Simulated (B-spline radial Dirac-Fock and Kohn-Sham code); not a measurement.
# Cf⁵⁶⁺: scattering cross sections and density moments

System: Cf⁵⁶⁺, configuration [Kr] 4d6.

These are calculated numbers from an atomic code on a B-spline grid; the model is relativistic Hartree-Fock (Dirac-Fock) wave functions, averaged over the configuration.

* Sum of ⟨r⟩: 6.700 bohr
* Sum of ⟨r²⟩: 1.646 bohr²
* Sum of ⟨1/r⟩: 773.07 per bohr
* Langevin diamagnetic susceptibility: -1.30 × 10⁻⁶ cm³/mol
* Lamb shielding (α²/3)Σ⟨1/r⟩: 13720 ppm

Coherent scattering is the Thomson cross section weighted by f₀², without anomalous dispersion; incoherent scattering is Klein-Nishina weighted by S. The Lamb formula is the non-relativistic shielding expression. Electron correlation is left out. A dash stands where the photon energy is too low for the impulse approximation behind that column.

| hν (keV) | coherent (b) | incoherent (b) | incoherent per electron (b) |
| --- | --- | --- | --- |
| 2 | 1165 | – | – |
| 5 | 1121 | – | – |
| 8.0478 | 1045 | – | – |
| 10 | 986.4 | – | – |
| 17.4793 | 743.5 | – | – |
| 20 | 670.0 | 4.961 | 0.118 |
| 30 | 454.7 | 7.545 | 0.180 |
| 1000 | 1.510 | 8.621 | 0.205 |

Incoherent scattering overtakes coherent scattering between 30 and 1000 keV.
